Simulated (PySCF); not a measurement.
Cr, septet.

Here is a job for PySCF.
```python
from pyscf import gto, scf, dft

mol = gto.M(
    atom='''
Cr    0.000000    0.000000    0.000000
''',
    basis='aug-cc-pvdz',
    charge=0,
    spin=6,
    verbose=4,
)

mf = dft.UKS(mol)
mf.xc = 'wb97x_v'
mf.kernel()
```

Task: What does this run give for the dipole moment, total energy, <S^2>, HOMO energy?

Result: 
```
Item                     Value
-------------  ---------------
dipole moment           0.00 D
total energy   -1044.292836 Ha
<S^2>                   12.000
HOMO energy           -6.40 eV
```

These values belong to the state on which the SCF converged, which isn't shown to be the lowest.

Task: Roughly what does it cost on one core?

Result: around 17 core-seconds (rough).
